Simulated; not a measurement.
Reaction (ligand exchange at a Ga–C bond): `[F][GeH2][CH2][GaH2]` + `CCN` → `CC[NH][GaH2]` + `[CH3][GeH2][F]`

Computed with an electronic-structure code on PBE0-D4/def2-TZVP structures; ΔE is electronic, products minus reactants. CCSD(T)/CBS adds triple-zeta CCSD(T) − MP2 to the extrapolated MP2 energy (def2 sets, frozen cores). Functionals use def2-TZVPP. B3LYP here is the variant with VWN-RPA as its local correlation; programs differ in this. For Ga, Ge outer-core shells are correlated without core-valence functions, which leaves a few kJ/mol of doubt a bond. Scalar relativity is left out up to krypton. One conformer a species, not always the lowest. Close contacts that the SMILES don't draw, and that count in the energies: Ga···F 2.25 Å in `[F][GeH2][CH2][GaH2]`.

| level | ΔE (kJ/mol) | difference from CCSD(T)/CBS |
| --- | --- | --- |
| BLYP-D4 | -46.3 | -10.2 |
| B3LYP-D4 | -42.5 | -6.4 |
| CAM-B3LYP-D4 | -41.9 | -5.8 |
| ωB97X-V | -35.1 | 1.0 |
| PBE | -37.6 | -1.5 |
| PBE0 | -34.4 | 1.7 |
| B3LYP | -44.6 | -8.5 |
| r2SCANh | -34.0 | 2.1 |
| CAM-B3LYP | -42.9 | -6.8 |
| HF/def2-SVP | -39.9 | -3.8 |
| CCSD/def2-SVP | -39.7 | -3.6 |
| MP2/def2-TZVPP | -35.9 | 0.2 |
| SCS-MP2/def2-TZVPP | -38.7 | -2.6 |
| CCSD(T)/def2-TZVPP | -34.4 | 1.7 |
| MP2/CBS(def2) | -37.5 | -1.4 |
| CCSD/CBS(def2) | -37.4 | -1.3 |
| CCSD(T)/CBS | -36.1 | 0 |

Largest T1 diagnostic among the species: 0.014.

From BLYP to BHLYP (50 % exact exchange), in def2-TZVPP and without D4, ΔE moves by +7.3 kJ/mol. In def2-TZVPP, CCSD(T) changes the Hartree–Fock value by +10.8 kJ/mol (the triples alone add +1.3 kJ/mol) and MP2 changes it by +9.3 kJ/mol. Leaving LDA and LC-ωPBE aside and taking each functional with its dispersion term where it has one, the values, not all of them listed here, spread over 16.0 kJ/mol, from BLYP-D4 to ωB97M-V. LDA lies +5.1 kJ/mol from PBE without D4.

CCSD(T)/CBS has its own doubt, a few kJ/mol and more with outer-core shells, so smaller differences from it don't rank the levels.

Wall times of runs on species here (8 to 12 atoms): BLYP-D4/def2-TZVPP single point (4 runs), 0.95 to 4 s each; CAM-B3LYP-D4/def2-TZVPP single point (4 runs), 1.4 to 7.5 s each; B3LYP-D4/def2-TZVPP single point (4 runs), 1.6 to 9.5 s each; B97M-V/def2-TZVPP single point (4 runs), 3.3 to 14 s each; PBE0-D4/def2-TZVP relaxation (4 runs), 7.5 to 72 s each; CCSD(T)/def2-TZVPP single point (4 runs), 19 s to 4.4 min each. They ran on 2 to 4 threads of Arm Neoverse V1 or Intel Xeon at 2.5 GHz (where recorded). Some hosts were shared, and the program was a development build.
